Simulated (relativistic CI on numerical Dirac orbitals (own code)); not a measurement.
Radial Dirac CI calculation of Ir⁺: levels, rates and radial parameters.

Command:

```sh
python run_levels.py task.json out
```

Input:

```
atom Ir  Z=77  charge=1  electrons=76
nucleus A=193  rms_radius_fm=5.4032
hamiltonian dirac-coulomb  breit=on  qed=on  c_scale=1
orbitals kli  potential=per-configuration
slater_scale 0.85
correlation p86
mixing on
configurations
  [Xe] 4f14 5d7 6s
  [Xe] 4f14 5d8
  [Xe] 4f14 5d6 6s2
  [Xe] 4f14 5d7 6p
  [Xe] 4f14 5d7 6d
  [Xe] 4f14 5d6 6s 6p
  [Xe] 4f14 5d5 6s 6p2
  [Xe] 4f14 5d5 6s2 6p
  [Xe] 4f14 5d7 7s
  [Xe] 4f14 5d7 7p
  [Xe] 4f14 5d6 6p2
  [Xe] 4f14 5d7 8s
  [Xe] 4f14 5d7 5f
  [Xe] 4f14 5d7 7d
  [Xe] 4f14 5d7 8p
  [Xe] 4f14 5d6 6s 7p
  [Xe] 4f14 5d6 6s 7s
  [Xe] 4f14 5d7 9s
  [Xe] 4f14 5d7 6f
  [Xe] 4f14 5d7 5g
  [Xe] 4f14 5d7 8d
  [Xe] 4f14 5d7 9p
  [Xe] 4f14 5d6 6s 8s
  [Xe] 4f14 5d7 9d
  [Xe] 4f14 5d6 5f 6s
  [Xe] 4f14 5d6 6s 6d
  [Xe] 4f14 5d6 6s 7d
  [Xe] 4f14 5d6 6s 8p
  [Xe] 4f14 5d5 6s2 6d
  [Xe] 4f14 5d6 6s 9s
  [Xe] 4f14 5d6 6s 6f
  [Xe] 4f14 5d5 6s 6d2
  [Xe] 4f14 5d6 5g 6s
  [Xe] 4f14 5d6 6s 9p
  [Xe] 4f14 5d6 6p 6d
end
```

Hardware: one thread of Neoverse-V1, on a shared host. Rates were computed among at most 500 levels.

Q: How large is the problem, and how long does it take?

A: 13357 determinants at the lowest M give 13357 levels; 373 SCF iterations in all; about 32 s of CPU and 0.83 GiB at the peak.
